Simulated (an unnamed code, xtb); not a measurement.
Two isomers of C6H4BrF

Structure I is `FC1=CC=C/C1=C\Br`, a singlet and structure II is `FC(Br)=C1C=CC=C1`, a singlet. Both are isolated molecules in the gas phase, relaxed with B3LYP-D3(BJ)/def2-SVP.

Energies in hartree; the thermal terms are from GFN2-xTB frequencies at re-optimised GFN2-xTB minima (ideal gas, soft modes damped towards free rotors, one conformer each, 298.15 K, 1 atm) and include the zero-point energy:

```
                               I            II
E, CCSD(T)/def2-SVP  −2902.023946  −2902.024936
    E, MP2/def2-SVP  −2901.940823  −2901.943141
  E, MP2/def2-TZVPP  −2902.905779  −2902.908854
  zero-point energy      0.078075      0.078179
       H(298 K) − E      0.086274      0.086401
       G(298 K) − E      0.044826      0.044973
```

**Question.** Correct the CCSD(T) difference for the basis set by the MP2 change, then work out ΔE, ΔE₀, ΔH and ΔG for I → II in kJ/mol (1 Eh = 2625.50 kJ/mol) and the equilibrium ratio [II]/[I].

**Answer.** 1. Differences II − I: CCSD(T) −0.000990, MP2 in the small set −0.002318, MP2 in the large set −0.003075 Eh.
2. ΔE = −0.000990 + (−0.003075 − (−0.002318)) = −0.001747 Eh = −4.59 kJ/mol.
3. ΔE₀ = ΔE + ΔZPE = −0.001747 + (+0.000104) Eh = −4.31 kJ/mol.
4. ΔH = ΔE + (+0.000127) Eh = −4.25 kJ/mol.
5. ΔG = ΔE + (+0.000147) Eh = −4.20 kJ/mol, so ΔS = (ΔH − ΔG)/T = −0.2 J/(mol K).
6. kT = 0.9442 mEh, so K = [II]/[I] = exp(−ΔG/kT) = exp(+1.69) ≈ 5.4.

The sums favour II, but ΔE leans on the basis-set step (CCSD(T) alone has the other sign or is under 1 kcal/mol), so the order isn't settled. An error of 4 kJ/mol in ΔG would change K by a factor of 5. GFN2-xTB, HF/def2-SVP gave ΔE the other sign. Mirror images and further conformers aren't counted.

As drawn, both hold the same kinds of bond in the same numbers.

Other levels gave ΔE = +7.1 (GFN2-xTB); −7.0 (HF/STO-3G, GFN2-xTB geometries); −6.7 (r2SCAN-D4/def2-SVP, GFN2-xTB geometries); −2.6 (B3LYP-D3(BJ)/def2-SVP); +7.1 (HF/def2-SVP); −6.1 (MP2/def2-SVP); −2.6 (CCSD(T)/def2-SVP) kJ/mol. The correlated steps freeze 16 core orbitals; the filled d shell of Br is correlated, in a basis made for valence electrons. Programs: unnamed code, xtb 6.7.1.

Wall times with 12 atoms in the input: unnamed code (10 runs), 0.28 to 55 s each. They ran on 4 threads of Arm Neoverse V1. The hosts were shared, so the times are rough. The unnamed code was a development build.
